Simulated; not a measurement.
Neutral uranium, 92 electrons, occupied as [Hg] 5f5 6p4 6d1 7s2 (not the ground configuration). Calculated with a radial shooting solver on a logarithmic mesh with Libxc functionals: Dirac Kohn-Sham, PBE, spin-unpolarised, spherical densities, finite nucleus; open shells fill j = l - 1/2 first; Fermi nuclear charge, rms radius 5.8571 fm.

Unscreened Slater integrals over Kohn-Sham orbitals (eV). Large and small components are both included. Empty in this configuration: 6d5/2.

integral           value
F0(5f5/2,5f5/2)   15.824
F2(5f5/2,5f5/2)   7.5066
F4(5f5/2,5f5/2)   4.7880
F0(5f5/2,6d3/2)   9.5178
F2(5f5/2,6d3/2)   3.2491
G1(5f5/2,6d3/2)   2.5060
G3(5f5/2,6d3/2)   1.6857
F0(5f5/2,7s1/2)   7.5130
G3(5f5/2,7s1/2)  0.65211
F0(5f5/2,6p3/2)   13.727
F2(5f5/2,6p3/2)   6.2501
G2(5f5/2,6p3/2)   4.5860
G4(5f5/2,6p3/2)   3.2816
F0(5f5/2,6d5/2)   9.0287
F2(5f5/2,6d5/2)   2.9308
F4(5f5/2,6d5/2)   1.5848
G1(5f5/2,6d5/2)   2.1603
G3(5f5/2,6d5/2)   1.4626
G5(5f5/2,6d5/2)   1.0598
F0(6d3/2,6d3/2)   7.6679
F2(6d3/2,6d3/2)   3.8916
F0(6d3/2,7s1/2)   6.5988
G2(6d3/2,7s1/2)   2.6043
F0(6d3/2,6p3/2)   9.2779
F2(6d3/2,6p3/2)   4.1812
G1(6d3/2,6p3/2)   4.5722
G3(6d3/2,6p3/2)   2.8228
F0(6d3/2,6d5/2)   7.4145
F2(6d3/2,6d5/2)   3.7439
G2(6d3/2,6d5/2)   3.7351
G4(6d3/2,6d5/2)   2.4252
F0(7s1/2,7s1/2)   6.0194
F0(7s1/2,6p3/2)   7.3861
G1(7s1/2,6p3/2)  0.84079
F0(7s1/2,6d5/2)   6.4512
G2(7s1/2,6d5/2)   2.7261
F0(6p3/2,6p3/2)   12.746
F2(6p3/2,6p3/2)   6.9458
F0(6p3/2,6d5/2)   8.8329
F2(6p3/2,6d5/2)   3.8058
G1(6p3/2,6d5/2)   3.9532
G3(6p3/2,6d5/2)   2.4455
F0(6d5/2,6d5/2)   7.1849
F2(6d5/2,6d5/2)   3.6268
F4(6d5/2,6d5/2)   2.3508

The run behind this took 0.2 s on one thread (processor not recorded).
